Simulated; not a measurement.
Isolated molecules relaxed with PBE0-D4/def2-TZVP; ΔE leaves out vibrations. CBS: MP2 limit from def2 TZ/QZ plus the TZ coupled-cluster correction, frozen cores. DFT in def2-TZVPP. B3LYP here is the variant with VWN-RPA as its local correlation; programs differ in this. HSE06 is defined as in plane-wave codes. Each species was taken in one conformer, which may not be the lowest. Close contacts that the SMILES don't draw, and that count in the energies: O···B 1.68 Å in `BCO`.

Consider the substitution at a C–C bond: `CCCCCCCC#N` + `BCO` → `BCOC#N` + `CCCCCCC`.

```csv
level,ΔE (eV)
BLYP-D4,0.51
HSE06-D4,0.63
BLYP,0.49
B3LYP,0.51
MP2/def2-SVP,0.70
HF/def2-QZVPP,0.30
SCS-MP2/def2-QZVPP,0.71
CCSD/CBS(def2),0.68
```

(1) What does CCSD(T)/CBS give? (Best estimate.)

Largest T1 diagnostic among the species: 0.014.

Answers

(1) The calculation gave: +0.72 eV. The listed levels differ from it by -0.21, -0.09, -0.23, -0.21, -0.02, -0.42, -0.01, -0.04 eV.

Leaving LDA and LC-ωPBE aside and taking each functional with its dispersion term where it has one, the values, not all of them listed here, spread over 0.19 eV, from BHLYP-D4 to PBE-QIDH. LDA lies +0.11 eV from PBE without D4. At CCSD(T), def2-SVP lies −0.07 eV from the extrapolated value and def2-TZVPP −0.00 eV. In def2-TZVPP, CCSD(T) changes the Hartree–Fock value by +0.41 eV (the triples alone add +0.04 eV) and MP2 changes it by +0.48 eV.

CCSD(T)/CBS has its own doubt, a few kJ/mol and more with outer-core shells, so smaller differences from it don't rank the levels.

Wall-clock times of runs on species here (8 to 24 atoms): PBE0-D4/def2-TZVPP single point (4 runs), 1.6 to 16 s each on 2 to 5 threads, plus one NVIDIA H100 GPU for 2 of the runs; PBE0-D4/def2-TZVP vibrational analysis (2 runs), 49 s to 1.9 min each on 2 threads. They ran on AMD EPYC 7R13 or Arm Neoverse V2 (where recorded). Some hosts and some GPUs were shared, so the times are rough. The program was a development build.
